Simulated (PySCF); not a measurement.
## Finite-field polarisability of Ge⁺ (germanium, charge +1)

[Ar] 3d10 4s2 4p1, 2P determinant. All numbers are calculated (PySCF 2.14, the spin-free X2C one-electron Hamiltonian (Gaussian nucleus), in aug-cc-pVDZ-DK). Frozen: [Ar] 3d10. Energy changes in a uniform field (μhartree):

| axis | F (au) | HF | MP2 | CCSD | CCSD(T) |
| --- | --- | --- | --- | --- | --- |
| x | 0.0033 | -102.721 | -100.029 | -97.941 | -97.930 |
| x | 0.0066 | -410.929 | -400.163 | -391.815 | -391.768 |
| y | 0.003 | -99.478 | -97.963 | -96.187 | -96.166 |
| y | 0.006 | -398.211 | -392.163 | -385.057 | -384.975 |

By symmetry the remaining axis equals x.

**Question.** Derive α along x at CCSD(T) from the two fields.

**Answer.** With ΔE = −αF²/2 − γF⁴/24, α = −(16 ΔE(F) − ΔE(2F))/(6F²) = 17.98 bohr³.

**Question.** And the mean polarisability at each level?

**Answer.** The components xx, yy, zz at CCSD(T) are 17.98, 21.36, 17.98, the third axis being equal by symmetry to one of the two computed. Means: HF 19.94, MP2 19.50, CCSD 19.11, CCSD(T) 19.11 bohr³.

A double-zeta set is small for polarisabilities.
